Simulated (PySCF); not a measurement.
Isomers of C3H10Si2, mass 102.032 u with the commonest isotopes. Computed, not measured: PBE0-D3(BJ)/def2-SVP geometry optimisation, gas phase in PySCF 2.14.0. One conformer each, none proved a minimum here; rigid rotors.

Task: Order these by rotational constant A, smallest first.
A. `[CH3:1][CH:2]1[SiH2:3][CH2:4][SiH2:5]1` with C1–C2–Si3–C4 -145°, C2–Si3–C4–Si5 18°, Si3–C4–Si5–C2 -18°, C1–C2–Si5–C4 145°
B. `[CH2:1]=[CH:2][Si@@H:3]([CH3:4])[SiH3:5]` with C1–C2–Si3–C4 128°
C. `C[SiH]1C[SiH2]C1`

Result: B (3481 MHz), A (3883 MHz), C (5469 MHz).

Task: Order these by radius of gyration √(Σ m r²/M), largest first.
A. `[CH2:1]=[CH:2][Si@@H:3]([CH3:4])[SiH3:5]` with C1–C2–Si3–C4 128°
B. `[CH3:1][CH:2]1[SiH2:3][CH2:4][SiH2:5]1` with C1–C2–Si3–C4 -145°, C2–Si3–C4–Si5 18°, Si3–C4–Si5–C2 -18°, C1–C2–Si5–C4 145°
C. `C[SiH]1C[SiH2]C1`

Result: A (1.948 Å), C (1.703 Å), B (1.676 Å).

Task: Order these by rotational constant C, largest first.
A. `[CH2:1]=[CH:2][Si@@H:3]([CH3:4])[SiH3:5]` with C1–C2–Si3–C4 128°
B. `C[SiH]1C[SiH2]C1`
C. `[CH3:1][CH:2]1[SiH2:3][CH2:4][SiH2:5]1` with C1–C2–Si3–C4 -145°, C2–Si3–C4–Si5 18°, Si3–C4–Si5–C2 -18°, C1–C2–Si5–C4 145°

Result: B (1895 MHz), C (1854 MHz), A (1376 MHz).

```tsv
SMILES	point group	Ia (u·Å²)	Ib (u·Å²)	Ic (u·Å²)	κ	μa (D)	μb (D)	μc (D)
C[SiH]1C[SiH2]C1	Cs	92.42	232.75	266.69	-0.85	0.73	0.00	0.30
C=C[Si@@H](C)[SiH3]	C1	145.17	262.35	367.18	-0.48	0.80	0.62	0.31
CC1[SiH2]C[SiH2]1	Cs	130.14	170.53	272.66	0.09	0.03	0.00	0.51
```

Time and hardware: 3 timed runs behind this (PBE0-D3(BJ)/def2-SVP geometry optimisation; inputs of 15 atoms) took 29 to 76 s of wall time each, on one thread of various AMD EPYC, Arm Neoverse and Intel Xeon processors. The hosts were shared with other jobs, which can slow a run.
